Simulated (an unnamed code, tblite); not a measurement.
Cost and result up the ladder for GaEt2H (C4H11Ga) (16 atoms). The state is a singlet with charge 0. Geometry: PBE-D4/def2-SVP.

```xyz
16

Ga    0.140    0.342    0.206
C     1.449   -1.045   -0.375
C     2.916   -0.603   -0.444
H     1.106   -1.463   -1.348
H     1.327   -1.885    0.349
H     3.599   -1.438   -0.713
H     3.071    0.197   -1.198
H     3.269   -0.193    0.526
C    -1.814    0.136   -0.134
C    -2.741    1.045    0.682
H    -2.078   -0.937   -0.001
H    -1.945    0.322   -1.226
H    -3.810    0.921    0.402
H    -2.667    0.840    1.770
H    -2.491    2.118    0.545
H     0.669    1.645    0.960
```

unnamed code; hardware A = 2 threads of AMD EPYC 7R13 on a shared host; B = 2 threads of AMD EPYC 7R13 on a shared host and a share (18 GiB) of an NVIDIA H100 80GB HBM3; xTB runs through tblite. Times are rough, summed over both states, and most runs start from the orbitals of an earlier one. CAM-B3LYP-D4/def2-TZVP serves as the yardstick here, not as an exact answer. Differences are given only for rows in sets of like size (and for xTB, whose basis is part of the method), since another set adds its own error. The other state is a doublet.

The xTB rows come from tblite. Correlated methods freeze 13 core orbitals; core or outer-core shells of Ga are correlated, in sets that lack core-valence functions. The rows differ in basis, and correlated rows in double-zeta sets carry the largest basis error.

Correlated methods converge slowly with the basis, most of all in double-zeta sets.

Raw xTB energies of ions are shifted by several eV.

| level | functions | wall time | vertical IE (eV) | difference from CAM-B3LYP-D4/def2-TZVP (eV) | remarks |
| --- | --- | --- | --- | --- | --- |
| GFN2-xTB | 36 | – | 12.71 | 3.62 | – |
| GFN1-xTB | 47 | – | 13.34 | 4.25 | – |
| PBE-D4/def2-TZVP [A] | 238 | 9.6 s | 8.60 | -0.49 | – |
| CCSD(T)/def2-SVP [B] | 143 | 11 s | 9.07 | – | spin-contaminated (⟨S²⟩ 0.83) (+1 doublet) |
| CAM-B3LYP-D4/def2-TZVP [A] | 238 | 23 s | 9.09 | 0.00 | – |
| PBE0-D4/def2-TZVP (with forces) [A] | 238 | 28 s | 8.87 | -0.22 | – |
